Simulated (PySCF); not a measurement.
# Does the structure fit the spectrum?

A compound C$_{4}$H$_{4}$O$_{3}$Si gives the data below (simulated from a calculation) and was assigned the structure `O=COC1=CC(=O)[SiH2]1`.

$^{13}$C{$^{1}$H} NMR (computed): δ 210.8 (C), 207.3 (C), 195.1 (C), 183.3 (CH).

$^{1}$H NMR (400 MHz, computed): δ 9.13 (s, 1H), 5.32 (s, 3H).

- geometry from GFN2-xTB
- PBE0/pcSseg-1 with gauge-including orbitals
- run in PySCF 2.14.0 with density-fitted response routines
- one averaged value for each set of equivalent atoms, one conformer, no relativistic terms, gas phase

References, each an isolated molecule treated in the same way: $^{1}$H, $^{13}$C vs TMS.

Q: Compare with the shifts computed for the proposed structure, pairing carbons in order of shift.

A: Mapped SMILES: `[O:1]=[CH:2][O:3][C:4]1=[CH:5][C:6](=[O:7])[SiH2:8]1`; H(Xn) means a hydrogen on atom n.

```
atom  computed for proposal  given list  difference
  C6                  222.4       210.8       +11.6
  C4                  196.5       207.3       -10.8
  C2                  164.3       195.1       -30.8
  C5                  149.0       183.3       -34.3
```

The rms difference is 24.3 ppm and the largest -34.3 ppm at C5 (β carbon of an enol-ether or enamine type C=C). The carbon types in order of shift don't match either: C, C, CH, CH for the proposal against C, C, C, CH in the data. The proposal doesn't fit.

Q: Which isomer fits?

A: SMILES O=c1cc(O[SiH3])c1=O.

- Carbon types of the structure: 3 × C, 1 × CH, leaving 3 H on heteroatoms.
- δC 210.8, 195.1: ring carbonyl carbon.
- δC 207.3: unsaturated ring carbon.
- δC 183.3: unsaturated ring CH.
- δH 9.13: hydrogen on a unsaturated ring CH.

The data come from this structure; uniqueness wasn't tested.

Shifts are as computed. Against solution values, carbons near 30 ppm lie about +3 ppm off and those near 130 ppm about +5 ppm. Of 1211 compounds with measured shifts, 218 miss one by over three times the rms of a fit or turn the order of signals round; such compounds aren't used in these exercises. No couplings were computed; multiplicities are counted from neighbouring protons, with m where these are inequivalent, close in shift, in a saturated or five-membered ring or joined by F or P, and br s for small geminal =CH2 splittings.

Run times: of two timed runs behind this (PBE0/pcSseg-1 NMR shielding; inputs of 12 atoms), the shorter needed 66 s of wall time and the longer 67 s, on one thread of Intel Xeon at 2.5 GHz. The hosts were shared, so the times are rough.
